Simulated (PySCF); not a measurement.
Identify the unknown among the candidates.

All candidates are C9H12.

| technique | computed result |
| --- | --- |
| 1H NMR | chemical shifts (computed TMS as zero) by class: 7.16 (1 H), 7.12 (1 H), 7.11 (1 H), 7.10 (1 H), 2.53 (2 H), 2.33 (3 H), 1.09 (3 H) ppm [GIAO PBE/pcSseg-1] |
| Dipole | 0.65 D [PBE0/def2-SVPD] |
| Triplet | lowest triplet excitation (Tamm–Dancoff): 3.98 eV [TDA PBE0/def2-SVPD] |
| 13C NMR | chemical shifts (computed TMS as zero) by class: 146.3 (1 C), 138.3 (1 C), 133.4 (1 C), 131.9 (1 C), 129.8 (1 C), 129.2 (1 C), 32.0 (1 C), 22.1 (1 C), 18.0 (1 C) ppm [GIAO PBE/pcSseg-1] |
| Polarisability | 105.6 au [PBE0/def2-SVPD] |
| Rotational structure | rotational constants A, B, C: 2.516, 1.429, 0.991 GHz [PBE0-D3(BJ)/def2-SVP] |
| UV, first state | lowest singlet excitation: 5.31 eV (234 nm, f = 0.002) [TDDFT PBE0/def2-SVPD] |

The electronic properties come from PySCF, for the isolated species, density fitting. Levels stand in brackets. Isolated species at its PBE0-D3(BJ)/def2-SVP geometry (one conformer only). Each NMR value is the plain mean over a class of atoms that symmetry, rotation or inversion makes alike.

Task: Which candidate is it?
A. `C=C/C(C#CC)=C\CC`
B. `CCc1ccccc1C`
C. `C=CC(C=C)(C=C)C=C`

Result: B. It is `CCc1ccccc1C`. Numbering: `[CH3:1][CH2:2][c:3]1[cH:4][cH:5][cH:6][cH:7][c:8]1[CH3:9]`. Its formula, C9H12, gives 4 degrees of unsaturation: 1 ring and 3 π bonds in the structure found (Kekulé form). 9 carbons fall into 9 classes; from least to most shielded: substituted aromatic carbon [C3] (146.3 ppm), substituted aromatic carbon [C8] (138.3 ppm), aromatic CH carbon [C7] (133.4 ppm), aromatic CH carbon [C4] (131.9 ppm), aromatic CH carbon [C5] (129.8 ppm), aromatic CH carbon [C6] (129.2 ppm), benzylic-type carbon [C2] (32.0 ppm), benzylic-type carbon [C9] (22.1 ppm), methyl carbon [C1] (18.0 ppm). Hydrogen classes from least to most shielded: 1 H on an aromatic CH carbon, C5 (7.16 ppm), 1 H on an aromatic CH carbon, C7 (7.12 ppm), 1 H on an aromatic CH carbon, C6 (7.11 ppm), 1 H on an aromatic CH carbon, C4 (7.10 ppm), 2 H on a benzylic-type carbon, C2 (2.53 ppm), 3 H on a benzylic-type carbon, C9 (2.33 ppm, a mean of values up to 0.6 ppm apart in this geometry), 3 H on a methyl carbon, C1 (1.09 ppm). The optimised geometry has point group C1 and is an asymmetric top.

The others, at the same levels:
- `C=CC(C=C)(C=C)C=C` fails: its computed lowest singlet excitation is 5.95 eV (209 nm, f = 0.002 summed over 2 states within 0.01 eV) (against 5.31 eV), static isotropic polarisability is 110.5 au (against 105.6 au) and dipole moment is 0.00 D (against 0.65 D).
- `C=C/C(C#CC)=C\CC` fails: its computed 13C shifts are 148.3 (1 C), 135.9 (1 C), 127.9 (1 C), 122.5 (1 C), 92.5 (1 C), 83.8 (1 C), 26.8 (1 C), 16.3 (1 C), 5.7 (1 C) ppm, 1H shifts are 6.75 (1 H), 6.07 (1 H), 5.87 (1 H), 5.42 (1 H), 2.29 (2 H), 2.10 (3 H), 0.97 (3 H) ppm and smallest rotational constant is 0.638 GHz (against 0.991 GHz).

Each candidate is one conformer, not necessarily the lowest. The conformers computed, where there is a choice (atom-mapped SMILES and torsion angles):
- `[CH3:1][CH2:2][c:3]1[cH:4][cH:5][cH:6][cH:7][c:8]1[CH3:9]`: C1–C2–C3–C4 -90°
- `[CH2:1]=[CH:2][C:3]([CH:4]=[CH2:5])([CH:6]=[CH2:7])[CH:8]=[CH2:9]`: C1–C2–C3–C4 16°, C2–C3–C4–C5 -133°, C2–C3–C6–C7 -15°, C2–C3–C8–C9 -106°
- `[CH2:1]=[CH:2]/[C:3]([C:4]#[C:5][CH3:6])=[CH:7]\[CH2:8][CH3:9]`: C1–C2–C3–C4 0°, C3–C7–C8–C9 108°

Wall time of the runs with 21 atoms in the input: PBE/pcSseg-1 NMR shielding (2 runs), 54 to 81 s each; PBE0-D3(BJ)/def2-SVP geometry optimisation (2 runs), 85 s to 2.7 min each; TDDFT PBE0/def2-SVPD (2 runs), 4 to 4.7 min each. They ran on one thread (processor not recorded). Each time covers all that its run computed.
